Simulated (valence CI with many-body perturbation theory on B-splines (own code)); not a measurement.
The numbers below are computed, except where a source is named.
Cn L: magnetic and hyperfine properties of the levels

Level of theory: configuration interaction combined with many-body perturbation theory (CI+MBPT): three valence electrons over a frozen Dirac-Fock core [Kr] 4d10 4f14, a basis of 11 s, 11 p, 9 d, 7 f, 5 g, 2 h, 1 i functions for each j, with the one-electron correlation potential Σ1 (screened to all orders), the two-electron term Σ2, the three-electron term Σ3, Breit, model QED; selected single and double excitations, second order for the rest (own B-spline code, finite nucleus).

No measured spectrum was set against this ion. As an estimate, large intervals hold to a few tenths of a per cent, small ones and those within an open d or f shell to about a per cent. The list stops below the first excitations out of the core. The start configuration was taken from a lighter ion of the sequence.

A/g_I is the dipole constant over the nuclear g factor μ/I (μ in nuclear magnetons, uniformly magnetised nucleus), B/Q the quadrupole constant per barn. Both hold the static response of the core; the bare values leave it out. Large factors of s and p1/2 electrons are usually good to 5 to 10 %; those of open d and f shells near neutrality can be off by tens of per cent, and small factors of p3/2, d and f electrons come from cancelling terms and can be off by a factor of two or in sign, in half-filled shells by more. B is blank for J = 1/2, where it vanishes, and for nearly pure S terms. Energies count from the lowest level.

Levels are named by their leading jj configuration (3d3/2^4 stands for four electrons in 3d with j = 3/2), which in mixed levels can hold well under half, so a name can repeat and another be missing.

| Level | E (eV) | g | A/g_I (MHz) | A/g_I bare | B/Q (MHz/b) | B/Q bare |
| --- | --- | --- | --- | --- | --- | --- |
| (5s^2 5p1/2) J=1/2 | 0.00 | 0.658 | 2680000 | 2590000 |  |  |
| (5s 5p1/2^2) J=1/2 | 113.16 | 2.054 | 6300000 | 6090000 |  |  |
| (5s^2 5p3/2) J=3/2 | 274.73 | 1.329 | 80500 | 74900 | 211000 | 203000 |
| (5s 5p1/2 5p3/2) J=3/2 | 375.33 | 1.624 | 1130000 | 1090000 | 175000 | 168000 |
| (5s 5p1/2 5p3/2) J=5/2 | 383.18 | 1.336 | 1840000 | 1780000 | 179000 | 172000 |

Time and hardware: the calculation behind this needed 83 s (wall time) on one thread of Arm Neoverse V1. The host was shared with other jobs.
